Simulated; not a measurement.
The gradient vanishes at this geometry of ReH4.

```xyz
5

Re     0.2827    -0.3026    -0.1767
H      1.7375     0.5903     0.0599
H     -0.0370     1.3037    -0.0173
H     -1.3003     0.1061     0.0122
H     -0.6829    -1.6977     0.1219
```
Charge 0, spin multiplicity 4.

**Question.** Minimum or saddle, according to CCSD(T)/def2-TZVP with def2 ECPs, unrestricted, no frozen orbitals?

**Answer.** First-order saddle, 129i cm⁻¹. Harmonic wavenumbers (cm⁻¹): 129i, 120, 330, 826, 1019, 1857 (the lowest ones). The lowest imaginary mode moves mainly H4, H3, H2, H5. Stepping along it and relaxing lowers the energy by 4.15 kcal/mol: the bonds are kept, in a shape that is four-coordinate with largest angles of 133° and 133° (that point against this one: H–Re 1.66/1.77 against 1.65/1.72 Å; sorted bond angles differing by up to 17°, perhaps another electronic state), and the point group is then C3v (minimum). Frozen orbitals beyond the core potentials: 0. Spin–orbit coupling is left out, which matters for heavy atoms. At the first point: <S²> of the reference determinant is 3.89 against 3.75 for a pure state. At the end point: <S²> of the reference determinant is 3.90 against 3.75 for a pure state.
